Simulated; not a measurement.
Stepwise reaction of `C[SiH2]B(C)C` with hydrogen fluoride, as a gas-phase model of exchange steps in deposition or etching. ΔE in kJ/mol.

Gas-phase electronic energies from the program, PBE0-D4/def2-TZVP geometries. CCSD(T)/CBS adds triple-zeta CCSD(T) − MP2 to the extrapolated MP2 energy (def2 sets, frozen cores). This one scheme is used for every species. DFT in def2-TZVPP. B3LYP here is the variant with VWN-RPA as its local correlation; programs differ in this. Each species was taken in one conformer, which may not be the lowest.

| step | reaction | PBE-D4 | B3LYP-D4 | ωB97M-V | CCSD(T)/CBS |
| --- | --- | --- | --- | --- | --- |
| 1 | `C[SiH2]B(C)C` + H–F → `CB(C)[SiH2]F` + CH₄ | -129.7 | -144.5 | -140.1 | -135.5 |
| 2 | `CB(C)[SiH2]F` + H–F → `CB(F)[SiH2]F` + CH₄ | -137.9 | -147.3 | -144.1 | -136.5 |

Q: By hand: ΔE of the 2 steps together at CCSD(T)/CBS.

A: (-135.5) + (-136.5) = -272.0 kJ/mol, or -136.0 kJ/mol a step.

In ΔE the steps differ by no more than 1.0 kJ/mol. All are downhill at CCSD(T)/CBS. PBE-D4 differs from CCSD(T)/CBS by -1.4 to 5.8 kJ/mol a step. Isolated molecules leave out the surface, adducts and barriers. Largest T1 diagnostic: 0.013.

Wall-clock times of runs on species here (2 to 16 atoms): B97M-V/def2-TZVPP single point (3 runs), 0.45 to 6 s each; CCSD(T)/def2-TZVPP single point (5 runs), 0.25 s to 16 min each. They ran on 2 to 4 threads of Arm Neoverse V2 or Intel Xeon Platinum 8488C (where recorded). Some hosts were shared with other jobs. The program was a development build.
